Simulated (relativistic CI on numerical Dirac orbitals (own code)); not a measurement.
Db XXXIX: what numerical and physical settings do to a radial Dirac CI calculation

Reference input:

```
atom Db  Z=105  charge=38  electrons=67
nucleus A=268  rms_radius_fm=5.9599
hamiltonian dirac-coulomb  breit=on  qed=on  c_scale=1
orbitals kli  potential=per-configuration
slater_scale 1
correlation none
mixing on
grid step=0.0125 r_max=5.2
scf mixing=0.4 start=green max_iterations=150 tolerance=2e-08 node_fill=0.05
configurations
  [Kr] 4d10 4f14 5s2 5p5
end
```

Computed lowest total energy -38893.40354 Ha, first excitation 1351942.2 cm⁻¹, 11 SCF steps. Runs with settings changed; * marks those that are bad on purpose:

```
                                                         Changed    Outcome  Lowest level   ΔE (Ha)  First excitation (cm⁻¹)  SCF steps                                      Message
end of the grid at 7.8 bohr, Breit term off, SCF tolerance 1e-05  converged    5p⁵ ²P°3/2     -61.4                1365757.4          8                                             
                                              iteration limit 20  converged    5p⁵ ²P°3/2         0                1351942.2         11                                             
   Slater scale 1.2, SCF mixing 0.2, end of the grid at 7.8 bohr  converged    5p⁵ ²P°3/2  0.000662                1351506.1         13                                             
                                                Slater scale 5 *  converged    5p⁵ ²P°3/2    0.0132                1343218.7         11                                             
                                                grid step 0.15 *  converged    5p⁵ ²P°3/2     0.516                1348985.4         11  orbitals of one symmetry overlap by 5.9e-04
```
